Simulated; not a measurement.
Molecule: SiO2, charge 0, multiplicity 3. 
Structure (B3LYP-D3(BJ)/def2-TZVP minimum search):
```xyz
3

O     -1.3009     0.3075    -0.3336
Si    -0.0120    -0.2536     0.3983
O      1.3219     0.1363    -0.3633
```
Charge 0, spin multiplicity 3.

Parts of the frozen-core correlation energy in cc-pwCVTZ (hartree). Frozen orbitals: 7; correlated occupied orbitals by spin: 9 and 7; virtual: 129 and 131.

The T1 diagnostic of CCSD in this basis is 0.083, which is high, so the coupled-cluster rows are less sure than usual. The orbital response is large: the largest singles amplitude is 0.41. This bent triplet is an excited state; the ground state of SiO2 is a linear singlet.

| term | value |
|---|---|
| reference (HF) | -438.68638 |
| MP2 opposite-spin | -0.36722 |
| MP2 same-spin | -0.12259 |
| CCSD correlation | -0.53519 |
| (T) | -0.02618 |
| T1 diagnostic | 0.083 |
| largest doubles amplitude | 0.089 |
| <S^2> of the reference | 2.032 |
